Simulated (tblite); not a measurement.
Q: Give a GFN2-xTB geometry of `N#C[Si@H](N)[O]` [radical]. (Doublet state.)

A: 
```
atom  x, y, z in Å
N1     2.6440   -0.4253   -0.1852
C2     1.5979    0.0025   -0.0608
Si3   -0.1658    0.7741    0.0608
N4    -0.9997   -0.7421   -0.1202
O5    -0.3963    1.9413   -0.8795
H6    -0.1134    0.8959    1.5337
H7    -0.8496   -1.5586    0.4466
H8    -1.7081   -0.8784   -0.8198
```

Orientation and origin are arbitrary. Atoms count from 1 in this order. N4 (nitrogen bonded to Si and 2 H) is planar (angles 125.3°, 121.9° and 112.8°, sum 360.0°, 0.00 Å off the plane of its three neighbours). Si3 (silicon bonded to C, N, O and H) has angles from 93.6° to 124.0°.

Bonds between heavy atoms (Å): N1≡C2 1.137, C2–Si3 1.929, Si3–N4 1.740, Si3–O5 1.516.

The geometry is computed with GFN2-xTB (gas phase). This method treats the open shell by occupation alone, without spin polarisation.

Point group: C1 (no symmetry element, even within 0.4 Å). Its GFN2-xTB frequencies are all real (lowest 107 cm⁻¹). Torsions: C2–Si3–N4–H 54° and -126°.

One conformer stands for the species.

Wall-clock times with 8 atoms in the input: GFN2-xTB harmonic vibrations run, 0.11 s; GFN2-xTB geometry optimisation, 0.2 s. They ran on one thread of Arm Neoverse V2. The times give a sense of scale, and aren't a controlled comparison. The hosts were shared, so the times are rough.
